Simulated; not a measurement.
Species: Ne III. Configuration: [He] 2s2 2p3.5 3s0.5 (fractional occupations, a model configuration).

Method: non-relativistic Kohn-Sham, TASK exchange with Perdew-Wang LDA correlation, spin-unpolarised, spherical densities, point nucleus; meta-GGA in the generalised Kohn-Sham scheme; computed with a radial shooting solver on a logarithmic mesh with Libxc functionals.

Energy parts (eV):
| part | energy |
|---|---|
| total | -3419.446 |
| kinetic | 3408.494 |
| electron-nucleus | -7859.784 |
| Hartree | 1325.100 |
| exchange-correlation | -293.256 |

Orbitals (lengths in bohr, moments of r in powers of bohr; r(max) is where P^2 peaks):
orbital	occ.	eigenvalue (eV)	<r>	r(max)
1s	2	-899.9961	0.1582	0.1028
2s	2	-88.3549	0.8122	0.6544
2p	3.5	-63.1414	0.7824	0.5780
3s	0.5	-17.3588	2.952	2.627

The highest occupied level is 3s at -17.359 eV. The density falls to 0.001 e/bohr^3 at r = 3.47 bohr. The electron density at the nucleus is 628.8 e/bohr^3. Virial ratio -V/T = 2.00321.

Empty levels of this run are not shown, since the potential may be unsettled where no density lies.

Cost: the calculation behind this took 0.06 s on one thread (processor not recorded).
